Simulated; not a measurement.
Species: Cs III. Configuration: [Kr] 4d10 5s1.5 5p5 6s0.5 (fractional occupations, a model configuration). All-electron calculation, scalar-relativistic Kohn-Sham, r2SCAN, spin-unpolarised, spherical densities, finite nucleus; meta-GGA in the generalised Kohn-Sham scheme; Fermi nuclear charge, rms radius 4.8041 fm. Program: a radial shooting solver on a logarithmic mesh with Libxc functionals.

Local quantities along the radius. ELF = 1/(1 + alpha^2) is the electron localisation function; alpha = (tau - tau_W)/tau_unif compares the Pauli kinetic energy density with that of the uniform gas. tau is taken from the large components.

```
   r/bohr * ELF (the largest magnitude, 0.999, reaches the edge; | marks zero)
 0.001239 |                                                      *
 0.001692 |                                                      *
 0.002293 |                                                      *
 0.003133 |                                                      *
 0.004246 |                                                      *
 0.005754 |                                                      *
 0.007861 |                                                      *
  0.01065 |                                                      *
  0.01456 |                                                    *
  0.01973 |                                               *
  0.02695 |                               *
  0.03652 |                 *
   0.0495 |                       *
  0.06762 |                                     *
  0.09165 |                                       *
   0.1252 |                      *
   0.1697 |                    *
     0.23 |                                      *
   0.3142 |                                     *
   0.4258 |          *
   0.5817 |                                *
   0.7884 |                                        *
    1.068 |                     *
     1.46 |                  *
    1.978 |                                      *
    2.703 |                        *
    3.663 |  *
    5.004 |            *
    6.782 |                                            *
    9.191 |                                                *
```

On this mesh the ELF has minima near r = 0.037, 0.15, 0.43, 1.3, 3.7 bohr, which separate the shells, and maxima near 0.079 (0.75), 0.27 (0.76), 0.68 (0.76), 2.0 (0.72).

The run behind this needed 0.15 s of wall time on one thread of Intel Xeon Platinum 8375C. The host was shared, so the time is rough.
